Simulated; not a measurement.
Species: Sb2+. Configuration: [Kr] 4d10 5s2 5p1 (the NIST ground configuration). Method: scalar-relativistic Kohn-Sham, PBEsol, spin-unpolarised, spherical densities, finite nucleus; Fermi nuclear charge, rms radius 4.6802 fm; computed with a radial shooting solver on a logarithmic mesh with Libxc functionals.

Unscreened Slater integrals over Kohn-Sham orbitals (hartree).

F0(5p,5p): 0.36246
F2(5p,5p): 0.19633
F0(5p,5s): 0.39162
G1(5p,5s): 0.25869
F0(5p,4d): 0.45270
F2(5p,4d): 0.12539
G1(5p,4d): 0.042537
G3(5p,4d): 0.038184
F0(5p,4p): 0.46112
F2(5p,4p): 0.10336
G0(5p,4p): 0.020023
G2(5p,4p): 0.025544
F0(5s,5s): 0.43192
F0(5s,4d): 0.52678
G2(5s,4d): 0.071039
F0(5s,4p): 0.53957
G1(5s,4p): 0.036828
F0(4d,4d): 0.88205
F2(4d,4d): 0.44359
F4(4d,4d): 0.29265
F0(4d,4p): 0.95750
F2(4d,4p): 0.48213
G1(4d,4p): 0.61246
G3(4d,4p): 0.37750
F0(4p,4p): 1.0553
F2(4p,4p): 0.55334

Derived for the open shells (J is the average intra-shell exchange parameter used in DFT+U). 5p: J = F2/5 = 0.03927 hartree.

Run time: the calculation behind this took 0.09 s of wall time on one thread (processor not recorded).
